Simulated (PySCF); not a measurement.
A side-by-side comparison of computed properties.

First species: C7H9NOSi.
Atom-mapped SMILES: `[CH:1]#[C:2][CH2:3][Si@@H:4]1[CH2:5][C@@H:6]([C:7]#[N:8])[CH2:9][O:10]1` (hydrogens: H11 on C1; H12, H13 on C3; H14 on Si4; H15, H16 on C5; H17 on C6; H18, H19 on C9)

Cartesian coordinates in Å at the GFN2-xTB level; atoms count from 1:
```xyz
19
C7H9NOSi angstrom
C      2.9778    1.4556    0.4186
C      2.6278    0.4149   -0.0591
C      2.1637   -0.8292   -0.6244
Si     0.2720   -1.0156   -0.4863
C     -0.7185    0.5628   -0.8904
C     -1.7732    0.5306    0.2233
C     -2.8687   -0.3160   -0.1793
N     -3.7274   -0.9988   -0.5012
C     -1.1029   -0.0777    1.4725
O     -0.1760   -1.0545    1.0886
H      3.3170    2.3579    0.8321
H      2.6388   -1.6568   -0.0971
H      2.4690   -0.8879   -1.6687
H     -0.2239   -2.2083   -1.1716
H     -0.1063    1.4594   -0.7899
H     -1.1893    0.5881   -1.8699
H     -2.1750    1.5231    0.4536
H     -0.5737    0.7051    2.0271
H     -1.8410   -0.5433    2.1331
```

Second species: C7H9NOSi.
SMILES: `C[C@H]1[SiH2]C=C1C#CC(N)=O`

Levels: PBE0/pcSseg-1 for HOMO energy, LUMO energy and HOMO–LUMO gap. Geometries: GFN2-xTB. Each species is one conformer at its optimised geometry, gas phase, non-relativistic unless stated; the electronic structure was computed with PySCF and density fitting.

Dipoles, sizes and rotational constants follow the conformer. The torsions of the flexible species, by atom-mapped SMILES:
- `[CH3:1][C@H:2]1[SiH2:3][CH:4]=[C:5]1[C:6]#[C:7][C:8]([NH2:9])=[O:10]`: H–N9–C8–C7 0°, H–N9–C8–C7 180°

The conformers of `C#CC[Si@@H]1C[C@@H](C#N)CO1` aren't listed.

Values for the first species:

```
HOMO energy   : -7.70 eV
LUMO energy   : 0.33 eV
HOMO–LUMO gap : 8.03 eV
```

(1) Estimate the same properties for the second species, and the change in each.

## Answers

(1) 
| property | first | second | second less first |
| --- | --- | --- | --- |
| HOMO energy | -7.70 eV | -7.35 eV | +0.35 eV |
| LUMO energy | 0.33 eV | -1.91 eV | -2.24 eV |
| HOMO–LUMO gap | 8.03 eV | 5.44 eV | -2.59 eV |

Of two timed runs behind this (PBE0/pcSseg-1 NMR shielding; inputs of 19 atoms), the shorter took 75 s of wall time and the longer 2 min, on one thread of Arm Neoverse N1 or Intel Xeon at 2.5 GHz. The hosts were shared, so the times are rough.
